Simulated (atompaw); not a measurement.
## Plane-wave convergence, PAW (atompaw) potential for potassium (K)

| Item | Value |
| --- | --- |
| Element | K (Z = 19) |
| Generator | atompaw 4.2.0.5 |
| Type | PAW |
| Functional | PBE |
| Relativity | scalar-relativistic |
| Frozen core | [Ne] |
| Valence charge | 9 |
| Reference configuration | 3s2 3p6 3d0.5 4s0.5 4p0 |
| Partial waves | 3s (bound); 4s (bound); 3p (bound); 4p (bound, empty); 3d (bound); 3d channel at 1.45 Ry |
| Local potential | troulliermartins scheme with l = 3 at 1 Ry, radius 2.75 bohr |
| Core correction | smooth core density matched at 2.90 bohr |
| Augmentation charge | besselshape compensation charge, radius 2.20 bohr; PAW radius 3.00 bohr; waves and projectors: bloechl |

The pseudo-atom Hamiltonian at the reference potential is diagonalised in spherical Bessel functions j_l(qr) that vanish at 20 bohr, with q² up to the cutoff. All-electron valence levels (Ry): 3s -2.6715, 4s -0.2109, 3p -1.4565, 4p -0.0924, 3d -0.0281.

Q: How do the lowest levels (Ry) of each channel move with the cutoff, and are there ghosts?

A:

```json
{"cutoff (Ry)": "8", "s #1": "-2.6553", "s #2": "-0.2076", "p #1": "-1.3629", "p #2": "-0.0852", "d #1": "-0.0200", "d #2": "0.0500", "f #1": "0.0483", "Σ f·Δε (mRy)": "597.8"}
{"cutoff (Ry)": "10", "s #1": "-2.6679", "s #2": "-0.2097", "p #1": "-1.4159", "p #2": "-0.0882", "d #1": "-0.0219", "d #2": "0.0451", "f #1": "0.0483", "Σ f·Δε (mRy)": "252.8"}
{"cutoff (Ry)": "12", "s #1": "-2.6707", "s #2": "-0.2105", "p #1": "-1.4420", "p #2": "-0.0902", "d #1": "-0.0234", "d #2": "0.0417", "f #1": "0.0483", "Σ f·Δε (mRy)": "89.7"}
{"cutoff (Ry)": "15", "s #1": "-2.6709", "s #2": "-0.2108", "p #1": "-1.4546", "p #2": "-0.0916", "d #1": "-0.0241", "d #2": "0.0400", "f #1": "0.0483", "Σ f·Δε (mRy)": "12.7"}
{"cutoff (Ry)": "21", "s #1": "-2.6712", "s #2": "-0.2108", "p #1": "-1.4564", "p #2": "-0.0920", "d #1": "-0.0246", "d #2": "0.0390", "f #1": "0.0483", "Σ f·Δε (mRy)": "1.1"}
{"cutoff (Ry)": "25", "s #1": "-2.6714", "s #2": "-0.2109", "p #1": "-1.4565", "p #2": "-0.0920", "d #1": "-0.0246", "d #2": "0.0390", "f #1": "0.0483", "Σ f·Δε (mRy)": "0.7"}
{"cutoff (Ry)": "30", "s #1": "-2.6715", "s #2": "-0.2109", "p #1": "-1.4565", "p #2": "-0.0920", "d #1": "-0.0246", "d #2": "0.0390", "f #1": "0.0483", "Σ f·Δε (mRy)": "0.2"}
{"cutoff (Ry)": "35", "s #1": "-2.6715", "s #2": "-0.2109", "p #1": "-1.4565", "p #2": "-0.0920", "d #1": "-0.0246", "d #2": "0.0390", "f #1": "0.0483", "Σ f·Δε (mRy)": "0.1"}
{"cutoff (Ry)": "400", "s #1": "-2.6715", "s #2": "-0.2109", "p #1": "-1.4565", "p #2": "-0.0920", "d #1": "-0.0246", "d #2": "0.0390", "f #1": "0.0483", "Σ f·Δε (mRy)": "0.0"}
```

Result: no extra level below or beside the all-electron valence levels (s, p, d, f tested); 10 mRy is reached at 18 Ry and 1 mRy at 25 Ry.

Timing: the atompaw run behind this took 91 s (wall time) on one thread (processor not recorded).
